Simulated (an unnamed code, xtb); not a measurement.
System: C4H5 (charge -1, singlet). It need not be the lowest isomer of its formula. Whether it binds its extra electron was not tested at this geometry. 
Structure (B3LYP-D3(BJ)/def2-TZVP (unnamed code) minimum search):
SMILES: C1CC=1[CH2-]
```xyz
9

C      1.5674     0.1923    -0.2424
C      0.2554     0.0805     0.0900
C     -0.9120     0.4379     0.7225
C     -0.9717    -0.6559    -0.3329
H      2.0462    -0.5330    -0.8922
H      2.1970     0.9755     0.1731
H     -1.4221     1.3961     0.6929
H     -1.1654    -1.6904    -0.0245
H     -1.2909    -0.4766    -1.3724
```
Charge -1, spin multiplicity 1.

Harmonic wavenumbers from GFN2-xTB (xtb, at its own minimum), cm⁻¹: 334, 359, 534, 584, 644, 818, 937, 973, 988, 1011, 1107, 1145, 1183, 1467, 1510, 1821, 2653, 2804, 2870, 2927, 2958.

### Question
Give the harmonic wavenumbers at B3LYP-D3(BJ)/def2-TZVP (unnamed code, finite differences of forces, unscaled).

### Answer
350, 400, 521, 549, 644, 752, 913, 949, 991, 1012, 1073, 1121, 1159, 1448, 1490, 1709, 2900, 2949, 3079, 3101, 3146 cm⁻¹. Zero-point energy 43.3 kcal/mol.

### Question
From these and the geometry, give the ideal-gas thermochemistry at 298.15 K and 1 atm (rigid rotor, harmonic oscillator).

### Answer
Point group C1, rotational symmetry number 1. Rotational constants 21.48, 7.182, 5.648 GHz. S(trans) 37.83, S(rot) 23.43, S(vib) 4.55, S(elec, spin only) 0.00, S 65.8 cal/(mol K). H(298) - H(0) 3.34 kcal/mol; G - E(el) 27.0 kcal/mol.
